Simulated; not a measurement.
Several settings on one geometry of In(OMe2)H3 (C2H9InO) (that of the charge 0 singlet, r2SCAN-D4/def2-SVP). The program on 4 threads of Intel Xeon on a shared host; times are rough.

Cartesian coordinates in Å:
```
In 0.209 -0.363 -2.056
O 0.167 -0.283 0.316
C -1.100 -0.465 0.931
C 0.943 0.739 0.925
H -1.605 -1.283 0.402
H -1.711 0.454 0.860
H -0.970 -0.736 1.993
H 0.435 1.719 0.853
H 1.122 0.497 1.987
H 1.901 0.783 0.391
H 1.941 -0.346 -2.179
H -0.656 1.138 -2.249
H -0.675 -1.854 -2.174
```

Totals from different functionals, basis sets or treatments of relativity can't be compared as stabilities.

In the def2 sets In takes a core potential; there is no spin–orbit coupling. Correlated methods freeze 7 core orbitals; core or outer-core shells of In are correlated, in sets that lack core-valence functions.

The spins typed aren't always the lowest for that charge.

(1) Give the basis size and estimate the energy, ⟨S²⟩ and time of these runs.

| run | method | charge | state | further keys |
| --- | --- | --- | --- | --- |
| 1 | RKS ωB97M-V/def2-SVPD | 0 | singlet | point_charges: [{charge: 2.00, position_ang: [6.164, -0.370, 0.360]}]; scf: {omitted_lower_state_checks: [starts]} |
| 2 | UKS PBE0, rpa/def2-TZVP | 1 | doublet | nuclear_model: gaussian; scf: {omitted_lower_state_checks: [starts]} |
| 3 | RKS PBE/def2-TZVP | 0 | singlet | forces asked |

Answers

(1) 
| run | functions | energy (Eh) | ⟨S²⟩ | wall time |
| --- | --- | --- | --- | --- |
| 1 | 167 | -346.6842 | – | 5.5 s |
| 2 | 197 | -345.9701 | 0.76 | 8.5 s |
| 3 | 197 | -346.7878 | – | 1.8 s |
